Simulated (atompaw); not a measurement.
Building the PAW (atompaw) potential for berkelium (LDA (PW92), scalar-relativistic).

| Property | Result |
| --- | --- |
| Element | Bk |
| Generator | atompaw 4.2.0.5 |
| Type | PAW |
| Functional | LDA (PW92) |
| Relativity | scalar-relativistic |
| Frozen core | [Xe] 4f14 |
| Valence charge | 29 |
| Reference configuration | 5d10 5f9 6s2 6p6 6d0 7s2 7p0 |
| Partial waves | 6s (bound): rc 1.70 bohr; 7s (bound): rc 1.90 bohr; 6p (bound): rc 1.85 bohr; 7p (bound, empty): rc 2.65 bohr; 5d (bound): rc 1.05 bohr; 6d (bound, empty): rc 1.55 bohr; 5f (bound): rc 1.45 bohr; 5f channel at 4.1 Ry: rc 2.65 bohr |
| Local potential | bessel scheme, radius 2.55 bohr |
| Core correction | smooth core density matched at 1.45 bohr |
| Augmentation charge | sinc compensation charge, radius 2.30 bohr; PAW radius 2.65 bohr; waves and projectors: custom polynom vanderbiltortho |

All-electron outer shells of the reference configuration (LDA (PW92), scalar-relativistic, ld1.x):

```json
{"shell": "5s", "level (eV)": "-385.91", "outermost node (bohr)": "0.34", "outermost maximum (bohr)": "0.57"}
{"shell": "5p", "level (eV)": "-252.32", "outermost node (bohr)": "0.37", "outermost maximum (bohr)": "0.64"}
{"shell": "5d", "level (eV)": "-121.41", "outermost node (bohr)": "0.39", "outermost maximum (bohr)": "0.71"}
{"shell": "6s", "level (eV)": "-54.72", "outermost node (bohr)": "0.70", "outermost maximum (bohr)": "1.21"}
{"shell": "6p", "level (eV)": "-23.93", "outermost node (bohr)": "0.80", "outermost maximum (bohr)": "1.47"}
{"shell": "7s", "level (eV)": "-4.14", "outermost node (bohr)": "1.59", "outermost maximum (bohr)": "3.28"}
{"shell": "5f", "level (eV)": "-3.74", "outermost node (bohr)": "0.39", "outermost maximum (bohr)": "0.89"}
{"shell": "6d", "level (eV)": "-1.08", "outermost node (bohr)": "0.96", "outermost maximum (bohr)": "2.43"}
{"shell": "7p", "level (eV)": "-0.95", "outermost node (bohr)": "2.08", "outermost maximum (bohr)": "5.08"}
```

Results:

| Property | Result |
| --- | --- |
| Cutoffs needed | 160 Ry and 260 Ry (the cutoffs (Ry, on a coarse ladder) from which the occupation-weighted sum of valence levels, in a spherical-Bessel basis at the reference potential, stays within 10 and 1 mRy of its value at 400 Ry) |
| Ghost test | no extra level below or beside the all-electron valence levels (s, p, d, f tested) (spherical-Bessel basis up to 400 Ry, 20 bohr box) |
| Lowest eigenvalue of the overlap operator | 0.42 (s channel) |
| Overlap eigenvalues printed by atompaw (projector basis) | 0.239, 0.345, 0.755, 1.16, 11.9, 15.1, 37.5, 844 |
| Share of each valence orbital outside the PAW sphere | 6s 1 %, 7s 84 %, 6p 6 %, 7p 97 %, 5d 0 %, 6d 67 %, 5f 4 % |

Generation and tests took about 11 s on one core of a shared server CPU.
